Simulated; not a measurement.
Ideal-gas functions of CH₅BrOSi (`C[SiH](O)Br`) at 800 K and 1 bar, from a frequency run at PBE0-D4/def2-TZVP.

Molar mass 141.04 g/mol, point group C1 (symmetry number 1), electronic degeneracy 1, moments of inertia 85.494, 249.728, 309.045 u Å². Harmonic wavenumbers (cm⁻¹, unscaled): 153, 165, 184, 255, 273, 409, 666, 725, 741, 808, 871, 895, 943, 1279, 1441, 1444, 2267, 3050, 3138, 3143, 3921.

Use S(trans) = R[1.5 ln M + 2.5 ln T − 1.1517]; rotational temperatures θ = 24.2544 K / I; S(rot) = R[ln(√π/σ · √(T³/θAθBθC)) + 1.5]; for each mode x = 1.438777 ν̃/T, S = R[x/(eˣ − 1) − ln(1 − e⁻ˣ)] and H = RT x/(eˣ − 1); 1 cm⁻¹ = 0.0119627 kJ/mol; R = 8.31446 J/(mol·K).

Question: By hand: the entropy, in J/(mol·K).

Answer: Translation 191.1. Rotation: θ = 0.2837, 0.0971, 0.0785 K, giving 126.1. Vibration, mode by mode: 19.07, 18.45, 17.55, 14.87, 14.31, 11.05, 7.29, 6.67, 6.52, 5.90, 5.38, 5.20, 4.85, 3.01, 2.39, 2.38, 0.73, 0.22, 0.20, 0.19, 0.06, in all 146.3. Electronic 0.0. Sum 463.5 J/(mol·K).

Question: By hand: H − E and G − E in kJ/mol, counted from the electronic energy.

Answer: Zero-point energy ½ × 26771 × 0.0119627 = 160.1; thermal vibration 58.2; translation, rotation and pV give 4 RT = 26.6. H − E = 244.9 kJ/mol, and G − E = 244.9 − 800 × 463.5/1000 = -125.9 kJ/mol.

Vibration gives 32 % of the entropy. The sum counts one conformer and one mirror image; others add a mixing term.

Wall times of runs on this molecule (9 atoms): PBE0-D4/def2-TZVP relaxation, 10 s; PBE0-D4/def2-TZVP vibrational analysis, 45 s. They ran on 4 threads of AMD EPYC 9R45. The hosts were shared with other jobs. The program was a development build.
